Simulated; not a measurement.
`F[SiH]([SiH3])[CH2][AlH2]` + ethanol → `CC[O][AlH2]` + `C[SiH](F)[SiH3]`  (ligand exchange at the Al–C bond)

Isolated molecules relaxed with PBE0-D4/def2-TZVP; ΔE leaves out vibrations. CCSD(T)/CBS adds triple-zeta CCSD(T) − MP2 to the extrapolated MP2 energy (def2 sets, frozen cores). DFT in def2-TZVPP. Each species was taken in one conformer, which may not be the lowest.

CCSD(T)/CBS gives -119.3 kJ/mol.

(1) Another level gave -109.8 kJ/mol. Which?
A. PBE-D4/def2-TZVPP
B. ωB97M-V/def2-TZVPP
C. PBE/def2-TZVPP
D. B2PLYP/def2-TZVPP

Largest T1 diagnostic among the species: 0.012.

Results:

(1) C. PBE -109.8, PBE-D4 -105.1, ωB97M-V -116.7, B2PLYP -133.2 kJ/mol.

In def2-TZVPP, CCSD(T) changes the Hartree–Fock value by +31.8 kJ/mol (the triples alone add +4.9 kJ/mol) and MP2 changes it by +29.7 kJ/mol. The D4 term adds +7.8 kJ/mol with B3LYP and +4.1 kJ/mol with PBE0; it sums over pairs of atoms, weighted by their polarisabilities, and B3LYP, whose exchange is more repulsive, gets the larger term.

B3LYP here is the variant with VWN-RPA as its local correlation; programs differ in this.

CCSD(T)/CBS has its own doubt, a few kJ/mol and more with outer-core shells, so smaller differences from it don't rank the levels.

Wall-clock times of runs on species here (9 to 13 atoms): PBE-D4/def2-TZVPP single point (4 runs), 2 to 4.2 s each; CCSD(T)/def2-TZVPP single point (4 runs), 30 s to 5.5 min each. They ran on 2 to 4 threads of Arm Neoverse V1 or Intel Xeon Platinum 8488C (where recorded). Some hosts were shared, and the program was a development build.
